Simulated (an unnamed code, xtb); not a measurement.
Ligand exchange: GaBr + CHCl2F → GaF + CHBrCl2

Gas-phase species: GaBr, singlet; CHCl2F (dichlorofluoromethane) `FC(Cl)Cl`, singlet; GaF, singlet; CHBrCl2 (bromodichloromethane) `ClC(Cl)Br`, singlet. The partners trade Br for F: Ga–Br and C–F bonds give way to Ga–F and C–Br.

Shapes, held fixed at every level: PBE0-D4/def2-TZVP. Programs: unnamed code, xtb 6.7.1. The zero-point and thermal change to 298 K, harmonic and unscaled (PBE0-D4/def2-TZVP), is -3.3 kJ/mol.

Estimate ΔH(298 K) of this reaction.

The highest level, CCSD(T)/def2-TZVPP, gives ΔH(298 K) = +27.9 kJ/mol; the levels span -17.4 to +39.8. They disagree on the sign: 8 of 9 are positive. The column of differences is taken from that level and isn't an error. No measured value is set beside it here. Relativity is left out for Br, Ga. Outer-core shells of Br, Ga are correlated, in sets that cover them unevenly. Core time is wall time times threads, on shared x86 and Arm servers, and rough.

| level | kind | ΔH(298 K) (kJ/mol) | less CCSD(T)/def2-TZVPP | core time (sum over the molecules) |
| --- | --- | --- | --- | --- |
| GFN0-xTB | semi-empirical | -17.4 | -45.3 | – |
| r2SCAN-D4/def2-TZVPP | meta-GGA | +37.5 | +9.6 | 28 s |
| B3LYP-D4/def2-TZVPP | global hybrid | +33.1 | +5.2 | 24 s |
| PBE0-D4/def2-TZVPP | global hybrid | +39.8 | +11.9 | 16 s |
| wB97M-V/def2-TZVPP | range-separated hybrid | +33.2 | +5.3 | 56 s |
| wB97X-V/def2-TZVPP | range-separated hybrid | +31.9 | +4.0 | 40 s |
| B2PLYP/def2-TZVPP | double hybrid | +29.7 | +1.8 | 27 s |
| MP2/def2-TZVPP | perturbation theory | +16.6 | -11.3 | – |
| CCSD(T)/def2-TZVPP | coupled cluster or CI | +27.9 | 0.0 | – |

Time and hardware: 51 timed runs behind this, on 1 to 4 threads of various AMD EPYC and Arm Neoverse processors (where recorded). Of these: PBE0-D4/def2-TZVP vibrational analysis in the unnamed code (4 runs, 2 to 5 atoms), 8 to 36 s each on 2 to 4 threads. Each time covers all that its run computed. Some hosts were shared with other jobs. The unnamed code was a development build.
